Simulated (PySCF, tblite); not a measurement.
Isomers of C8H9O (doublet state). All values are computed: GFN2-xTB (tblite) harmonic vibrations without scaling, gas phase. Errors from tens to a few hundred cm⁻¹ against measured bands are possible. One conformer each. Open shells enter through the occupations alone, without spin polarisation, and single modes of such species can be off by tens of per cent.

Electronic energies: B3LYP/pcH-1 single points on the GFN2-xTB geometries (PySCF, gas phase).

| SMILES | electronic energy, lowest = 0 (kJ/mol) |
| --- | --- |
| C=CC1=CC(=O)[CH]CC1 | 58.2 |
| C=C1C=CC=C1[C](C)O | 47.8 |
| [CH2]c1ccc(OC)cc1 | 7.5 |
| CC(=O)C1=CCC=C[CH]1 | 0.0 |
| C1=CC[C]2OCCC2=C1 | 28.8 |
| C=CC1=CC(=O)CC[CH]1 | 32.5 |

Q: How do GFN2-xTB zero-point energies change the relative energies?

A: 
```
             SMILES  ZPE (kJ/mol)  of it from modes above 1550 cm⁻¹  electronic (kJ/mol)  with ZPE, lowest = 0 (kJ/mol)  lowest mode (cm⁻¹)  rings
CC(=O)C1=CCC=C[CH]1         374.1                             182.1                  0.0                            0.0                   5      1
  [CH2]c1ccc(OC)cc1         375.5                             174.1                  7.5                            8.9                  80      1
  C1=CC[C]2OCCC2=C1         382.0                             169.8                 28.8                           36.7                  83      2
C=CC1=CC(=O)CC[CH]1         375.2                             183.1                 32.5                           33.6                  62      1
 C=C1C=CC=C1[C](C)O         373.4                             188.0                 47.8                           47.0                  65      1
C=CC1=CC(=O)[CH]CC1         374.5                             191.8                 58.2                           58.6                  79      1
```

The zero-point energies span 8.6 kJ/mol, from `C=C1C=CC=C1[C](C)O` to `C1=CC[C]2OCCC2=C1`. The lowest isomer stays, but the order above it changes.

Q: And how do the electronic energies of GFN2-xTB itself compare?

A: `CC(=O)C1=CCC=C[CH]1` 75.3; `[CH2]c1ccc(OC)cc1` 44.5; `C1=CC[C]2OCCC2=C1` 0.0; `C=CC1=CC(=O)CC[CH]1` 106.0; `C=C1C=CC=C1[C](C)O` 90.1; `C=CC1=CC(=O)[CH]CC1` 143.7 kJ/mol, lowest = 0. Against the energies above, taken from the same isomer `CC(=O)C1=CCC=C[CH]1`, the largest difference is 104.1 kJ/mol.

Q: What do entropy and thermal enthalpy add at 298.15 K and 1 bar (rigid rotor, harmonic oscillator, one conformer each)?

A: 
| SMILES | point group | symmetry number | S (J/(mol K)) | H − H(0) (kJ/mol) | ZPE + H − H(0) − TS (kJ/mol) |
| --- | --- | --- | --- | --- | --- |
| [CH2]c1ccc(OC)cc1 | Cs | 1 | 378.2 | 24.77 | 287.5 |
| C1=CC[C]2OCCC2=C1 | Cs | 1 | 363.3 | 22.27 | 295.9 |
| C=CC1=CC(=O)CC[CH]1 | C1 | 1 | 386.6 | 25.21 | 285.2 |
| C=C1C=CC=C1[C](C)O | Cs | 1 | 384.6 | 25.59 | 284.3 |
| C=CC1=CC(=O)[CH]CC1 | C1 | 1 | 385.7 | 25.30 | 284.8 |

S holds R ln(2S + 1) for the spin.

Not tabulated: `CC(=O)C1=CCC=C[CH]1` (lowest mode only 5 cm⁻¹).

Wall times with 18 atoms in the input: PySCF (6 runs), 74 s to 3.7 min each. They ran on one thread of various AMD EPYC, Arm Neoverse and Intel Xeon processors. Each time covers all that its run computed. The hosts were shared, so the times are rough.
